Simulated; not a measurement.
Re V, 71 electrons, occupied as [Xe] 4f14 5d3 (the NIST ground configuration).

All-electron calculation, scalar-relativistic Kohn-Sham, LDA (Slater exchange, Perdew-Wang correlation), spin-polarised, spherical densities, finite nucleus; open shells are filled with parallel spins first (spin-orbit coupling, left out, can overturn this in heavy ions); Fermi nuclear charge, rms radius 5.3698 fm. Program: a radial shooting solver on a logarithmic mesh with Libxc functionals.

Energy parts (eV):
part                       energy
total                  -453789.39
kinetic                 501155.33
electron-nucleus      -1120190.03
Hartree                 173937.29
exchange-correlation     -8691.98

Orbitals (lengths in bohr, moments of r in powers of bohr; <r^-3> diverges for s and p1/2; r(90%) holds 90 % of the orbital's charge):
| orbital | occ. | eigenvalue (eV) | r(90%) | <r^-3> | <r^2> | <r^4> |
|---|---|---|---|---|---|---|
| 1s up | 1 | -71621.91 | 0.0329 | - | 0.0004486 | 5.471e-07 |
| 1s down | 1 | -71621.91 | 0.0329 | - | 0.0004486 | 5.471e-07 |
| 2s up | 1 | -12457.43 | 0.118 | - | 0.006885 | 0.00008186 |
| 2s down | 1 | -12457.25 | 0.118 | - | 0.006885 | 0.00008186 |
| 2p up | 3 | -10884.80 | 0.111 | 20780 | 0.005711 | 0.00006459 |
| 2p down | 3 | -10884.65 | 0.111 | 20780 | 0.005711 | 0.00006459 |
| 3s up | 1 | -2918.196 | 0.290 | - | 0.04465 | 0.003002 |
| 3s down | 1 | -2918.112 | 0.290 | - | 0.04465 | 0.003002 |
| 3p up | 3 | -2454.266 | 0.296 | 4658 | 0.04545 | 0.003238 |
| 3p down | 3 | -2454.176 | 0.296 | 4658 | 0.04545 | 0.003238 |
| 3d up | 5 | -1926.457 | 0.278 | 595.2 | 0.03766 | 0.002496 |
| 3d down | 5 | -1926.321 | 0.278 | 595.2 | 0.03766 | 0.002496 |
| 4s up | 1 | -643.8656 | 0.633 | - | 0.2195 | 0.06987 |
| 4s down | 1 | -643.6799 | 0.633 | - | 0.2195 | 0.06984 |
| 4p up | 3 | -491.5578 | 0.681 | 1093 | 0.2501 | 0.09319 |
| 4p down | 3 | -491.3703 | 0.681 | 1093 | 0.2500 | 0.09309 |
| 4d up | 5 | -300.1848 | 0.750 | 119.9 | 0.2900 | 0.1353 |
| 4d down | 5 | -299.9561 | 0.749 | 120.0 | 0.2896 | 0.1348 |
| 4f up | 7 | -87.5984 | 0.953 | 21.00 | 0.4170 | 0.3901 |
| 4f down | 7 | -87.1948 | 0.946 | 21.12 | 0.4117 | 0.3764 |
| 5s up | 1 | -130.4822 | 1.47 | - | 1.189 | 2.057 |
| 5s down | 1 | -128.9380 | 1.47 | - | 1.179 | 2.019 |
| 5p up | 3 | -91.7840 | 1.72 | 169.8 | 1.588 | 3.767 |
| 5p down | 3 | -89.8610 | 1.71 | 172.9 | 1.572 | 3.700 |
| 5d up | 3 | -47.1394 | 2.38 | 11.20 | 2.904 | 13.43 |
| 5d down | 0 | -44.8390 | 2.39 | 11.33 | 2.929 | 13.87 |
| 6s up | 0 | -40.5935 | 3.32 | - | 6.142 | 52.77 |
| 6s down | 0 | -38.7770 | 3.39 | - | 6.367 | 57.06 |
| 6p up | 0 | -31.0231 | 3.91 | 33.09 | 8.492 | 101.4 |
| 6p down | 0 | -29.6839 | 4.01 | 30.32 | 8.930 | 112.4 |

The highest occupied level is 5d up at -47.139 eV. Spin moment in Bohr magnetons: 3. Summed over all electrons, <r^2> = 31.98 bohr^2, which gives a Langevin (diamagnetic) susceptibility term of -25.3 x 10^-6 cm^3/mol.

The calculation behind this took 0.38 s of wall time on one thread of Arm Neoverse N1. The host was shared with other jobs, which can slow a run.
